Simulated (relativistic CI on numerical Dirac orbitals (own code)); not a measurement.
Level scheme of Fl⁸⁵⁺

These numbers are calculated, not measured: Dirac-Coulomb-Breit CI, orbitals from a KLI potential per configuration, model QED (radiative potential, 1s self-energy scaled to tabulated hydrogen-like ionisation energies up to Z = 110 and extrapolated), unscaled Slater integrals (own radial code, finite nucleus).

CI space (outside the closed core [Ar]): 3d10.4s, 3d10.4p, 3d10.4d, 3d10.4f, 3d10.5s, 3d10.5p, 3d9.4s2, 3d10.5d, 3d10.5f, 3d9.4p2, 3d10.5g, 3d8.4s.4p2, 3d9.4s.4p, 3d9.4p.4d, 3d10.6s, 3d8.4s.4d2. Levels of other configurations are missing.

The lowest level is 3d10.4s 2S_1/2, with 100 % of that term; Hund's rules for 3d10.4s give 2S with J = 1/2, in agreement.

```
No.  Configuration  Term    J   E (eV)    %  Next component (%)  Landé g  Lifetime (s)
  1        3d10.4s    2S  1/2     0.00  100                        1.978              
  2        3d10.4p   2P°  1/2   212.53  100                        0.641      7.47e-12
  3        3d10.4p   2P°  3/2  1303.51  100                        1.317      3.02e-14
  4        3d10.4d    2D  3/2  1597.18  100                        0.783      2.63e-14
  5        3d10.4d    2D  5/2  1789.28  100                        1.185      4.17e-13
  6        3d10.4f   2F°  5/2  2084.35  100                        0.843      6.01e-13
  7        3d10.4f   2F°  7/2  2146.56  100                        1.129      1.45e-12
  8        3d10.5s    2S  1/2  3458.91  100                        1.988      7.53e-15
  9        3d10.5p   2P°  1/2  3562.50  100                        0.652      7.89e-15
 10        3d9.4s2    2D  5/2  4025.16  100                        1.170      1.05e-11
 11        3d10.5p   2P°  3/2  4083.13  100                        1.324      2.46e-14
 12      3d9.4s.4p   4D°  5/2  4210.15   29              28 4P°    1.240      3.17e-11
 13      3d9.4s.4p   2F°  7/2  4225.61   43              34 4F°    1.212      1.63e-11
 14        3d10.5d    2D  3/2  4226.04  100                        0.790      2.01e-14
 15      3d9.4s.4p   2F°  5/2  4227.56   37              29 2D°    1.119      6.88e-12
 16      3d9.4s.4p   2P°  3/2  4229.15   39              31 2D°    1.115      5.57e-12
 17        3d10.5d    2D  5/2  4321.32  100                        1.191      1.28e-14
 18        3d9.4p2    2D  5/2  4448.72   38               18 4D    1.171      3.05e-12
 19        3d10.5f   2F°  5/2  4454.39  100                        0.848      6.87e-15
 20        3d10.5f   2F°  7/2  4488.50  100                        1.135      6.83e-15
 21        3d9.4s2    2D  3/2  4539.06  100                        0.766      2.84e-12
 22        3d10.5g    2G  7/2  4562.37  100                        0.880      3.88e-15
 23        3d10.5g    2G  9/2  4578.50  100                        1.103      3.97e-15
 24      3d9.4s.4p   4F°  3/2  4724.36   64              17 2D°    0.605      6.88e-14
 25      3d9.4s.4p   2F°  5/2  4739.73   41              34 4F°    0.985      5.76e-12
 26      3d9.4s.4p   2P°  3/2  4744.59   29              28 2D°    1.075      1.24e-14
 27      3d9.4s.4p   4D°  1/2  4746.20   51              43 2P°    0.403      1.06e-14
 28        3d9.4p2    2D  3/2  4964.97   43               31 4F    0.766      1.37e-14
 29        3d10.6s    2S  1/2  5188.75  100                        1.993      9.66e-15
 30      3d9.4s.4p   4F°  9/2  5305.16  100                        1.309      1.29e-10
```

Energies count from the lowest computed level; ° marks odd parity; lifetimes are radiative, by E1, M1, E2, M2 decay to levels of this space only.

The mean weight of the leading LS term, summed over parents, in these 30 levels is 80 %, and that of the leading jj configuration (from the same eigenvectors) 100 %, so jj coupling describes them better and the LS labels are nominal.

At this charge energies of transitions that change n are usually good to better than 1 %, and those within a shell (Δn = 0) to a few per cent.

LS names give the leading component of a level, which can be under half, so a name can repeat, a term be missing and a line seem to break the LS rules.

Timing: the run behind this took 1.7 s (wall time) on one thread (processor not recorded).
